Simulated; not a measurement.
Species: U70+. Configuration: [Ar] 3d4 (the NIST ground configuration).

Method: scalar-relativistic Kohn-Sham, PBEsol, spin-polarised, spherical densities, finite nucleus; open shells are filled with parallel spins first (spin-orbit coupling, left out, can overturn this in heavy ions); Fermi nuclear charge, rms radius 5.8571 fm; computed with a radial shooting solver on a logarithmic mesh with Libxc functionals.

Energy parts (eV):
part                       energy
total                  -614127.08
kinetic                 743065.01
electron-nucleus      -1419709.85
Hartree                  69642.22
exchange-correlation     -7124.47

Orbitals (lengths in bohr, moments of r in powers of bohr):
\begin{tabular}{lrrr}
orbital & occ. & eigenvalue (eV) & <r^2> \\ \hline
1s up & 1 & -121346.3 & 0.0002620 \\
1s down & 1 & -121345.8 & 0.0002620 \\
2s up & 1 & -27014.33 & 0.003873 \\
2s down & 1 & -26988.77 & 0.003868 \\
2p up & 3 & -23377.07 & 0.003445 \\
2p down & 3 & -23355.11 & 0.003439 \\
3s up & 1 & -10284.36 & 0.02297 \\
3s down & 1 & -10252.63 & 0.02303 \\
3p up & 3 & -9248.087 & 0.02395 \\
3p down & 3 & -9217.172 & 0.02402 \\
3d up & 4 & -8468.481 & 0.01919 \\
3d down & 0 & -8429.431 & 0.01927 \\
4s up & 0 & -5302.316 & 0.08297 \\
4s down & 0 & -5290.763 & 0.08323 \\
4p up & 0 & -4895.133 & 0.08896 \\
4p down & 0 & -4884.078 & 0.08927 \\
\end{tabular}

The highest occupied level is 3d up at -8468.5 eV. The density falls to 0.001 e/bohr^3 at r = 0.48 bohr. The spin density at the nucleus is -286.0 e/bohr^3 (1s -49.3, 2s -749.2, 3s 512.5). Summed over all electrons, <r^2> = 0.2956 bohr^2, which gives a Langevin (diamagnetic) susceptibility term of -0.234 x 10^-6 cm^3/mol. Spin moment in Bohr magnetons: 4. For comparison, the ionisation energy in NIST's Atomic Spectra Database is 8650 eV (theoretical). In exact Kohn-Sham theory the highest level is minus the ionisation energy; the functional's error, spin-orbit coupling or QED terms that a run lacks, the filling of open shells and the uncertainty of a tabulated value can all part the two.

Run time: the calculation behind this took 0.14 s (wall time) on one thread (processor not recorded).
